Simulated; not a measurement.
Lr XXXI, configuration [Xe] 4f14 5d5 (the NIST ground configuration).

All-electron calculation, non-relativistic Kohn-Sham, LB94 model potential, spin-polarised, spherical densities, point nucleus; open shells are filled with parallel spins first (spin-orbit coupling, left out, can overturn this in heavy ions); relativity is left out, which matters for an element this heavy. Program: a radial shooting solver on a logarithmic mesh with Libxc functionals.

Energy parts (eV):
| part | energy |
|---|---|
| kinetic | 904066.69 |
| electron-nucleus | -2079003.43 |
| Hartree | 285199.01 |
(The LB94 potential has no energy functional, so no total or exchange-correlation energy is given.)

Orbitals (lengths in bohr, moments of r in powers of bohr):
| orbital | occ. | eigenvalue (eV) | <r> | <1/r> | <r^2> |
|---|---|---|---|---|---|
| 1s up | 1 | -128156.5 | 0.01466 | 102.5 | 0.0002870 |
| 1s down | 1 | -128156.6 | 0.01466 | 102.5 | 0.0002870 |
| 2s up | 1 | -23486.31 | 0.06108 | 24.42 | 0.004367 |
| 2s down | 1 | -23485.19 | 0.06108 | 24.42 | 0.004367 |
| 2p up | 3 | -22845.18 | 0.05142 | 24.49 | 0.003195 |
| 2p down | 3 | -22844.57 | 0.05142 | 24.49 | 0.003194 |
| 3s up | 1 | -6790.610 | 0.1505 | 9.730 | 0.02578 |
| 3s down | 1 | -6790.238 | 0.1505 | 9.730 | 0.02578 |
| 3p up | 3 | -6467.692 | 0.1423 | 9.707 | 0.02337 |
| 3p down | 3 | -6467.097 | 0.1423 | 9.706 | 0.02337 |
| 3d up | 5 | -5862.765 | 0.1227 | 9.673 | 0.01748 |
| 3d down | 5 | -5861.467 | 0.1227 | 9.672 | 0.01748 |
| 4s up | 1 | -2431.087 | 0.3134 | 4.528 | 0.1102 |
| 4s down | 1 | -2430.555 | 0.3136 | 4.522 | 0.1104 |
| 4p up | 3 | -2274.995 | 0.3106 | 4.465 | 0.1090 |
| 4p down | 3 | -2274.356 | 0.3109 | 4.460 | 0.1092 |
| 4d up | 5 | -1982.445 | 0.3023 | 4.342 | 0.1045 |
| 4d down | 5 | -1981.641 | 0.3025 | 4.338 | 0.1047 |
| 4f up | 7 | -1574.441 | 0.2806 | 4.162 | 0.09051 |
| 4f down | 7 | -1573.744 | 0.2808 | 4.159 | 0.09065 |
| 5s up | 1 | -1133.792 | 0.5917 | 2.334 | 0.3892 |
| 5s down | 1 | -1130.664 | 0.5898 | 2.347 | 0.3870 |
| 5p up | 3 | -1064.641 | 0.6018 | 2.273 | 0.4040 |
| 5p down | 3 | -1061.336 | 0.5999 | 2.286 | 0.4017 |
| 5d up | 5 | -938.6491 | 0.6221 | 2.151 | 0.4345 |
| 5d down | 0 | -935.1399 | 0.6199 | 2.165 | 0.4318 |

The highest occupied level is 5d up at -938.65 eV. The density falls to 0.001 e/bohr^3 at r = 1.46 bohr. Spin moment in Bohr magnetons: 5. The electron density at the nucleus is 7.92e+05 e/bohr^3. For comparison, the ionisation energy in NIST's Atomic Spectra Database is 922 eV (theoretical). In exact Kohn-Sham theory the highest level is minus the ionisation energy, but local and semilocal functionals leave it too shallow, through self-interaction and a potential that decays too fast; potentials with the right tail come closer. The spin density at the nucleus is -6.19 e/bohr^3 (1s 0.43, 2s -4.07, 3s 1.43, 4s 7.75, 5s -11.73). Summed over all electrons, <r^2> = 8.950 bohr^2, which gives a Langevin (diamagnetic) susceptibility term of -7.09 x 10^-6 cm^3/mol.

The run behind this needed 0.26 s of wall time on one thread (processor not recorded).
